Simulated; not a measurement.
Numerical settings for neutral lawrencium, [Rn] 5f14 7s2 7p1. Calculated with a radial shooting solver on a logarithmic mesh with Libxc functionals: Dirac Kohn-Sham, LDA (Slater exchange, Perdew-Wang correlation), spin-unpolarised, spherical densities, finite nucleus; open shells fill j = l - 1/2 first; Fermi nuclear charge, rms radius 5.95 fm (estimated from 0.836 A^(1/3) + 0.57 fm). The defaults (mesh step 0.008 in ln r, mesh end at 40 bohr or more with all orbitals vanishing there, Anderson mixing 0.5 over 9 steps, residual threshold near 1e-9 with the energy settled to 1e-9 hartree or 1e-11 of itself, here a cap of 65 iterations) give E = -37708.359 hartree and 7p1/2 at -2.505 eV in 16 iterations. Run on one thread of a shared host, so times are rough (Arm Neoverse N1): 0.3 s of CPU time, 0.3 s wall, 16 iterations on 2440 mesh points. Changes against that run (0 stands for a change within the tolerance of the run):

setting                    iterations  converged  E (mhartree)  e(7p1/2) (meV)  CPU (s)
mesh step in ln r 0.012            16        yes             0               0     0.21
mesh step in ln r 0.005            16        yes             0               0     0.46
mesh step in ln r 0.2               4         no      diverged               -     0.01
mesh end (bohr) 400                16        yes             0               0      0.3
mesh end (bohr) 12                 16        yes        +0.509           +44.6     0.27
residual threshold 0.001            9        yes             0           -2.31     0.22
residual threshold 1e-05           11        yes             0          -0.371     0.24
mixing 1.5                         15        yes             0               0     0.29
linear mixing, mixing 0.2          65         no             0               0      0.8
linear mixing, mixing 0.5          31        yes             0               0     0.46
mixing history 20                  18        yes             0               0     0.32
iteration cap 8                     8         no             0           -2.31     0.16

No run marked as converged misses the energy by more than 1 mhartree. A mesh that ends early acts as a hard wall.
